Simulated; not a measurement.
def2 core potentials replace the inner electrons of Sn.

Species: adamantane-like cage (HSn)3(benzylSn)S6 (charge 0, multiplicity 1).

Level of theory: the program with PBE0-D3(BJ)/def2-SVP. No frequencies were computed at this level.

Input:
```yaml
crystal:
  periodic: [false, false, false]
  atoms:
    - { symbol: Sn, position_ang: [-1.138453, 0.557429, 0.149048] }
    - { symbol: Sn, position_ang: [-0.778154, -2.321249, -2.527457] }
    - { symbol: Sn, position_ang: [-3.733723, 0.146669, -2.821336] }
    - { symbol: Sn, position_ang: [-3.677034, -2.488186, 0.014038] }
    - { symbol: S, position_ang: [0.493878, -0.798459, -1.13284] }
    - { symbol: S, position_ang: [-2.597312, 1.787871, -1.454006] }
    - { symbol: S, position_ang: [-2.52456, -0.986794, 1.521129] }
    - { symbol: S, position_ang: [-5.174231, -1.290303, -1.48765] }
    - { symbol: S, position_ang: [-2.104326, -3.883677, -1.214463] }
    - { symbol: S, position_ang: [-2.163154, -1.151979, -4.153094] }
    - { symbol: H, position_ang: [0.346818, -3.26694, -3.42279] }
    - { symbol: H, position_ang: [-4.751303, 0.982557, -3.930096] }
    - { symbol: H, position_ang: [-4.661163, -3.541159, 0.953967] }
    - { symbol: C, position_ang: [0.104447, 1.924035, 1.514327] }
    - { symbol: C, position_ang: [1.467251, 1.441868, 1.428872] }
    - { symbol: C, position_ang: [1.913535, 0.423252, 2.276091] }
    - { symbol: C, position_ang: [3.206006, -0.048463, 2.18181] }
    - { symbol: C, position_ang: [4.070592, 0.477746, 1.233113] }
    - { symbol: C, position_ang: [3.635901, 1.479393, 0.377762] }
    - { symbol: C, position_ang: [2.343711, 1.953342, 0.468001] }
    - { symbol: H, position_ang: [-0.368018, 1.796313, 2.481904] }
    - { symbol: H, position_ang: [-0.059841, 2.915168, 1.107362] }
    - { symbol: H, position_ang: [1.229503, 0.014931, 3.007046] }
    - { symbol: H, position_ang: [3.54138, -0.834436, 2.84157] }
    - { symbol: H, position_ang: [5.078749, 0.099898, 1.153434] }
    - { symbol: H, position_ang: [4.305648, 1.882642, -0.366544] }
    - { symbol: H, position_ang: [1.993955, 2.728531, -0.199197] }
basis:
  gaussian: { orbitals: def2-svp }
hamiltonian:
  xc: pbe0
  dispersion: d3bj
relax:
  max_steps: 150
```

Output:

```
[...]
relax step  48: F+E_penalty+E_count = -95714.76635498 eV  Δ(F+E_penalty+E_count) = -2.317e-4 eV  max|allowed force component| = 5.382e-3 eV/Å  Δτ_max = 0.0254 Å  (33 SCF iters, accepted)
these checks for a lower state are left out or cut short: starts, cluster_reference, orbital_swaps, neighbouring_geometries, increment
4212 factors; integrals over basis functions are off by at most 3.6e-4 eV
mean field -95713.13706602 eV, -3517.3929104817 hartree, gradient 2.3e-5 eV, S^2 0.000000; 0 other end points of the search recorded, 0 dependent functions left out
reference -95713.13712225 eV, -3517.3929125482 hartree; 118, 118 occupied and 242, 242 virtual orbitals, 4212 factors
relax step  49: F+E_penalty+E_count = -95714.76662367 eV  Δ(F+E_penalty+E_count) = -2.687e-4 eV  max|allowed force component| = 1.223e-2 eV/Å  Δτ_max = 0.0430 Å  (32 SCF iters, accepted)
these checks for a lower state are left out or cut short: starts, cluster_reference, orbital_swaps, neighbouring_geometries, increment
4212 factors; integrals over basis functions are off by at most 3.7e-4 eV
mean field evaluation 352: about -95712.8963 eV, gradient 4.9e0 eV
mean field -95713.13951069 eV, -3517.3930003219 hartree, gradient 2.6e-5 eV, S^2 0.000000; 0 other end points of the search recorded, 0 dependent functions left out
reference -95713.13956701 eV, -3517.3930023916 hartree; 118, 118 occupied and 242, 242 virtual orbitals, 4212 factors
relax step  50: F+E_penalty+E_count = -95714.76699105 eV  Δ(F+E_penalty+E_count) = -3.674e-4 eV  max|allowed force component| = 2.982e-2 eV/Å  Δτ_max = 0.1041 Å  (31 SCF iters, accepted)
these checks for a lower state are left out or cut short: starts, cluster_reference, orbital_swaps, neighbouring_geometries, increment
4212 factors; integrals over basis functions are off by at most 3.7e-4 eV
mean field -95713.13934542 eV, -3517.3929942484 hartree, gradient 2.4e-5 eV, S^2 0.000000; 0 other end points of the search recorded, 0 dependent functions left out
reference -95713.13940173 eV, -3517.3929963176 hartree; 118, 118 occupied and 242, 242 virtual orbitals, 4212 factors
relax step  51: F+E_penalty+E_count = -95714.76715693 eV  Δ(F+E_penalty+E_count) = -1.659e-4 eV  max|allowed force component| = 2.440e-2 eV/Å  Δτ_max = 0.0046 Å  (26 SCF iters, accepted)
these checks for a lower state are left out or cut short: starts, cluster_reference, orbital_swaps, neighbouring_geometries, increment
4212 factors; integrals over basis functions are off by at most 3.7e-4 eV
mean field -95713.13951324 eV, -3517.3930004153 hartree, gradient 2.2e-5 eV, S^2 0.000000; 0 other end points of the search recorded, 0 dependent functions left out
reference -95713.13956954 eV, -3517.3930024843 hartree; 118, 118 occupied and 242, 242 virtual orbitals, 4212 factors
relax step  52: F+E_penalty+E_count = -95714.76736269 eV  Δ(F+E_penalty+E_count) = -2.058e-4 eV  max|allowed force component| = 1.344e-2 eV/Å  Δτ_max = 0.0356 Å  (33 SCF iters, accepted)
these checks for a lower state are left out or cut short: starts, cluster_reference, orbital_swaps, neighbouring_geometries, increment
4212 factors; integrals over basis functions are off by at most 3.7e-4 eV
mean field -95713.13984610 eV, -3517.3930126477 hartree, gradient 2.2e-5 eV, S^2 0.000000; 0 other end points of the search recorded, 0 dependent functions left out
reference -95713.13990240 eV, -3517.3930147169 hartree; 118, 118 occupied and 242, 242 virtual orbitals, 4212 factors
relax step  53: F+E_penalty+E_count = -95714.76744387 eV  Δ(F+E_penalty+E_count) = -8.118e-5 eV  max|allowed force component| = 1.182e-2 eV/Å  Δτ_max = 0.0338 Å  (33 SCF iters, accepted)
these checks for a lower state are left out or cut short: starts, cluster_reference, orbital_swaps, neighbouring_geometries, increment
4212 factors; integrals over basis functions are off by at most 3.7e-4 eV
mean field evaluation 384: about -95713.1401 eV, gradient 2.2e-5 eV
mean field -95713.14012533 eV, -3517.3930229093 hartree, gradient 2.2e-5 eV, S^2 0.000000; 0 other end points of the search recorded, 0 dependent functions left out
reference -95713.14018164 eV, -3517.3930249788 hartree; 118, 118 occupied and 242, 242 virtual orbitals, 4212 factors
relax step  54: F+E_penalty+E_count = -95714.76749780 eV  Δ(F+E_penalty+E_count) = -5.392e-5 eV  max|allowed force component| = 1.048e-2 eV/Å  Δτ_max = 0.0308 Å  (33 SCF iters, accepted)
these checks for a lower state are left out or cut short: starts, cluster_reference, orbital_swaps, neighbouring_geometries, increment
4212 factors; integrals over basis functions are off by at most 3.7e-4 eV
mean field -95713.14030268 eV, -3517.3930294270 hartree, gradient 1.3e-5 eV, S^2 0.000000; 0 other end points of the search recorded, 0 dependent functions left out
reference -95713.14035901 eV, -3517.3930314969 hartree; 118, 118 occupied and 242, 242 virtual orbitals, 4212 factors
relax step  55: F+E_penalty+E_count = -95714.76752938 eV  Δ(F+E_penalty+E_count) = -3.159e-5 eV  max|allowed force component| = 1.154e-2 eV/Å  Δτ_max = 0.0106 Å  (27 SCF iters, accepted)
these checks for a lower state are left out or cut short: starts, cluster_reference, orbital_swaps, neighbouring_geometries, increment
4212 factors; integrals over basis functions are off by at most 3.7e-4 eV
mean field -95713.14047566 eV, -3517.3930357837 hartree, gradient 2.3e-5 eV, S^2 0.000000; 0 other end points of the search recorded, 0 dependent functions left out
reference -95713.14053198 eV, -3517.3930378536 hartree; 118, 118 occupied and 242, 242 virtual orbitals, 4212 factors
relax step  56: F+E_penalty+E_count = -95714.76755895 eV  Δ(F+E_penalty+E_count) = -2.957e-5 eV  max|allowed force component| = 9.843e-3 eV/Å  Δτ_max = 0.0136 Å  (27 SCF iters, accepted)
these checks for a lower state are left out or cut short: starts, cluster_reference, orbital_swaps, neighbouring_geometries, increment
4212 factors; integrals over basis functions are off by at most 3.7e-4 eV
mean field -95713.14161852 eV, -3517.3930777831 hartree, gradient 2.5e-5 eV, S^2 0.000000; 0 other end points of the search recorded, 0 dependent functions left out
reference -95713.14167497 eV, -3517.3930798575 hartree; 118, 118 occupied and 242, 242 virtual orbitals, 4212 factors
relax step  57: F+E_penalty+E_count = -95714.76699639 eV  Δ(F+E_penalty+E_count) = +5.626e-4 eV  max|allowed force component| = 2.552e-2 eV/Å  Δτ_max = 0.0753 Å  (32 SCF iters, rejected (line search))
these checks for a lower state are left out or cut short: starts, cluster_reference, orbital_swaps, neighbouring_geometries, increment
4212 factors; integrals over basis functions are off by at most 3.7e-4 eV
mean field -95713.14084668 eV, -3517.3930494184 hartree, gradient 2.2e-5 eV, S^2 0.000000; 0 other end points of the search recorded, 0 dependent functions left out
reference -95713.14090304 eV, -3517.3930514897 hartree; 118, 118 occupied and 242, 242 virtual orbitals, 4212 factors
relax step  58: F+E_penalty+E_count = -95714.76756789 eV  Δ(F+E_penalty+E_count) = -8.941e-6 eV  max|allowed force component| = 1.324e-2 eV/Å  Δτ_max = 0.0367 Å  (33 SCF iters, accepted)
these checks for a lower state are left out or cut short: starts, cluster_reference, orbital_swaps, neighbouring_geometries, increment
4212 factors; integrals over basis functions are off by at most 3.7e-4 eV
mean field evaluation 416: about -95713.1410 eV, gradient 8.2e-4 eV
mean field -95713.14103059 eV, -3517.3930561770 hartree, gradient 2.1e-5 eV, S^2 0.000000; 0 other end points of the search recorded, 0 dependent functions left out
reference -95713.14108698 eV, -3517.3930582492 hartree; 118, 118 occupied and 242, 242 virtual orbitals, 4212 factors
relax step  59: F+E_penalty+E_count = -95714.76763364 eV  Δ(F+E_penalty+E_count) = -6.575e-5 eV  max|allowed force component| = 1.008e-2 eV/Å  Δτ_max = 0.0328 Å  (33 SCF iters, accepted)
these checks for a lower state are left out or cut short: starts, cluster_reference, orbital_swaps, neighbouring_geometries, increment
4212 factors; integrals over basis functions are off by at most 3.7e-4 eV
mean field -95713.13971054 eV, -3517.3930076663 hartree, gradient 2.1e-5 eV, S^2 0.000000; 0 other end points of the search recorded, 0 dependent functions left out
reference -95713.13976695 eV, -3517.3930097390 hartree; 118, 118 occupied and 242, 242 virtual orbitals, 4212 factors
relax step  60: F+E_penalty+E_count = -95714.76704889 eV  Δ(F+E_penalty+E_count) = +5.847e-4 eV  max|allowed force component| = 3.052e-2 eV/Å  Δτ_max = 0.0431 Å  (33 SCF iters, rejected (line search))
these checks for a lower state are left out or cut short: starts, cluster_reference, orbital_swaps, neighbouring_geometries, increment
4212 factors; integrals over basis functions are off by at most 3.7e-4 eV
mean field -95713.14074188 eV, -3517.3930455673 hartree, gradient 2.2e-5 eV, S^2 0.000000; 0 other end points of the search recorded, 0 dependent functions left out
reference -95713.14079829 eV, -3517.3930476401 hartree; 118, 118 occupied and 242, 242 virtual orbitals, 4212 factors
relax step  61: F+E_penalty+E_count = -95714.76754270 eV  Δ(F+E_penalty+E_count) = +9.094e-5 eV  max|allowed force component| = 1.890e-2 eV/Å  Δτ_max = 0.0207 Å  (33 SCF iters, rejected (line search))
these checks for a lower state are left out or cut short: starts, cluster_reference, orbital_swaps, neighbouring_geometries, increment
4212 factors; integrals over basis functions are off by at most 3.7e-4 eV
mean field -95713.13973318 eV, -3517.3930084980 hartree, gradient 2.4e-5 eV, S^2 0.000000; 0 other end points of the search recorded, 0 dependent functions left out
reference -95713.13978950 eV, -3517.3930105679 hartree; 118, 118 occupied and 242, 242 virtual orbitals, 4212 factors
relax step  62: F+E_penalty+E_count = -95714.76718757 eV  Δ(F+E_penalty+E_count) = +4.461e-4 eV  max|allowed force component| = 4.403e-2 eV/Å  Δτ_max = 0.0099 Å  (27 SCF iters, rejected (line search))
these checks for a lower state are left out or cut short: starts, cluster_reference, orbital_swaps, neighbouring_geometries, increment
4212 factors; integrals over basis functions are off by at most 3.7e-4 eV
mean field -95713.14068718 eV, -3517.3930435571 hartree, gradient 1.3e-5 eV, S^2 0.000000; 0 other end points of the search recorded, 0 dependent functions left out
reference -95713.14074355 eV, -3517.3930456287 hartree; 118, 118 occupied and 242, 242 virtual orbitals, 4212 factors
relax step  63: F+E_penalty+E_count = -95714.76773392 eV  Δ(F+E_penalty+E_count) = -1.003e-4 eV  max|allowed force component| = 5.119e-3 eV/Å  Δτ_max = 0.0050 Å  (27 SCF iters, accepted)
4212 factors; integrals over basis functions are off by at most 3.7e-4 eV
mean field evaluation 448: about -95687.0780 eV, gradient 9.4e1 eV
mean field -95713.14068718 eV, -3517.3930435571 hartree, gradient 1.3e-5 eV, S^2 0.000000; 1 other end points of the search recorded, 0 dependent functions left out
reference -95713.14074355 eV, -3517.3930456287 hartree; 118, 118 occupied and 242, 242 virtual orbitals, 4212 factors
Total energy: -95714.76779030 eV, -3517.4528384936 hartree
Atom 0 at    -1.024963     0.644940    -0.245878 Å, force     0.000865    -0.000068     0.000180 eV/Å
Atom 1 at    -0.943711    -1.866215    -3.101468 Å, force     0.000856     0.000445     0.000681 eV/Å
Atom 2 at    -4.148494     0.047677    -2.356933 Å, force    -0.000698    -0.001340    -0.001744 eV/Å
Atom 3 at    -2.931235    -2.639824     0.051693 Å, force     0.000892    -0.000711     0.000375 eV/Å
Atom 4 at     0.437871    -0.252221    -1.957356 Å, force    -0.000305    -0.000030    -0.000543 eV/Å
Atom 5 at    -2.949584     1.784809    -1.182658 Å, force     0.000678     0.001584     0.001576 eV/Å
Atom 6 at    -1.665155    -1.054228     1.359753 Å, force    -0.000039     0.000198     0.000935 eV/Å
Atom 7 at    -4.952349    -1.671783    -0.859748 Å, force    -0.000524     0.000533     0.000389 eV/Å
Atom 8 at    -1.587654    -3.696770    -1.657264 Å, force    -0.000141    -0.000189    -0.000658 eV/Å
Atom 9 at    -2.857897    -0.860799    -4.187600 Å, force     0.000065    -0.000061     0.000868 eV/Å
Atom 10 at     0.009544    -2.544162    -4.343538 Å, force    -0.000676    -0.000470    -0.000483 eV/Å
Atom 11 at    -5.529180     0.774150    -3.047627 Å, force     0.000274    -0.000030     0.000174 eV/Å
Atom 12 at    -3.428944    -3.877577     1.115359 Å, force     0.000540     0.000367    -0.000278 eV/Å
Atom 13 at     0.164673     2.082817     0.845352 Å, force    -0.003545     0.002060    -0.000123 eV/Å
Atom 14 at     1.462403     1.452810     1.222910 Å, force    -0.005119    -0.003898    -0.005050 eV/Å
Atom 15 at     1.588962     0.732011     2.418768 Å, force    -0.001100     0.004324     0.004046 eV/Å
Atom 16 at     2.787308     0.104791     2.747356 Å, force     0.000576    -0.001535     0.002801 eV/Å
Atom 17 at     3.879728     0.181498     1.884538 Å, force     0.002600    -0.004271    -0.000328 eV/Å
Atom 18 at     3.764047     0.890475     0.689962 Å, force     0.004687     0.004145    -0.000348 eV/Å
Atom 19 at     2.566344     1.518879     0.361279 Å, force    -0.000826     0.000596    -0.001805 eV/Å
Atom 20 at    -0.441442     2.378086     1.713554 Å, force    -0.000176     0.001081    -0.001026 eV/Å
Atom 21 at     0.282673     2.949057     0.179109 Å, force     0.000172    -0.000268    -0.000214 eV/Å
Atom 22 at     0.734602     0.660482     3.097554 Å, force    -0.001080    -0.001006     0.000410 eV/Å
Atom 23 at     2.867501    -0.449781     3.685220 Å, force    -0.000558    -0.001114     0.000502 eV/Å
Atom 24 at     4.819435    -0.312126     2.142170 Å, force     0.001063    -0.001314     0.000221 eV/Å
Atom 25 at     4.613515     0.954808     0.006017 Å, force     0.000977    -0.000065    -0.000677 eV/Å
Atom 26 at     2.482106     2.068193    -0.580522 Å, force     0.000544     0.001037     0.000121 eV/Å
Dipole moment:     0.231878     0.156265     0.159297 e Å
```

Cost: around 2.5 core-hours (rough).
